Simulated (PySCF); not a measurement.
Computed with M06-2X/def2-TZVP (PySCF). Isolated molecules, 0 K electronic values unless said otherwise. One relaxed conformer stands for a flexible species; it need not be the lowest. Excitations are Tamm–Dancoff values on a coarser integration grid. The basis has no diffuse functions, so Rydberg states are missing or too high.

Reference species (SMILES): `C1=CC1O` (H–O–C–C torsion 97°) (neutral, multiplicity 1).

```
Quantity               Result
-------------------  --------
T1 excitation (TDA)   5.13 eV
HOMO                 -8.90 eV
```

Changed species: `C#COC`.

Question: Give the shifts of the T1 excitation (TDA) and HOMO.

Answer: the T1 excitation (TDA) rises by 0.90 eV, to 6.03 eV; the HOMO increases by 0.51 eV, to -8.39 eV.
